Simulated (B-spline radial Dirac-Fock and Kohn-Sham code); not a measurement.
These are calculated numbers from a B-spline atomic structure program; the model is Dirac-Fock energy differences between relaxed states, corrected for Breit and QED terms. Electron correlation is not included.

Question: Identify the element and charge state from the binding energies below (tabulated ground configuration; the least bound level is included).

| level | binding energy (eV) |
| --- | --- |
| 1s | 53543.9 |
| 2s | 11539.4 |
| 2p1/2 | 11122.5 |
| 3s | 4519.3 |
| 3p | 4248.1 |

Answer: Gd⁴⁸⁺: Z = 64 with 16 electrons, [Ne] 3s2 3p4. The hydrogen-like estimate √(E/Ry) = 62.7 for the K level lies 1.3 below Z (screening lowers it, relativity raises it); the outermost level, at 4248.1 eV, fixes the charge.

Question: An atom or ion in its tabulated ground configuration has these computed binding energies (the last is its least bound level). Which is it?

```tsv
level	binding energy (eV)
2p1/2	8832.4
3s	2302.5
3p1/2	2097.5
3d3/2	1583.8
4s	664.3
5s	245.6
4f	237.0
```

Answer: Dy¹²⁺: Z = 66 with 54 electrons, [Kr] 4d10 4f6 5s2.

Question: Identify the element and charge state from the binding energies below (tabulated ground configuration; the least bound level is included).

```csv
level,binding energy (eV)
1s,134823.1
2s,30918.4
2p1/2,30097.1
2p3/2,25346.4
3p1/2,11651.8
3p3/2,10403.2
3d,9866.1
```

Answer: Cm⁷⁶⁺: Z = 96 with 20 electrons, [Ar] 3d2. The hydrogen-like estimate √(E/Ry) = 99.5 for the K level lies 3.5 above Z (screening lowers it, relativity raises it); the outermost level, at 9866.1 eV, fixes the charge.

Question: Identify the element and charge state from the binding energies below (tabulated ground configuration; the least bound level is included).

| level | binding energy (eV) |
| --- | --- |
| K | 6020.9 |
| L1 | 730.3 |
| L2 | 615.9 |
| L3 | 607.5 |
| M2 | 76.53 |
| M3 | 75.52 |
| M4,5 | 28.75 |

Answer: Cr²⁺: Z = 24 with 22 electrons, [Ar] 3d4. The hydrogen-like estimate √(E/Ry) = 21.0 for the K level lies 3.0 below Z; the outermost level, at 28.75 eV, fixes the charge.

Question: An atom or ion in its tabulated ground configuration has these computed binding energies (the last is its least bound level). Which is it?

```
level  binding energy (eV)
    K              61627.4
   L1              14608.1
 L2,3              13729.9
```

Answer: Ho⁶⁰⁺: Z = 67 with 7 electrons, [He] 2s2 2p3. The hydrogen-like estimate √(E/Ry) = 67.3 for the K level lies 0.3 above Z (screening lowers it, relativity raises it); the outermost level, at 13729.9 eV, fixes the charge.
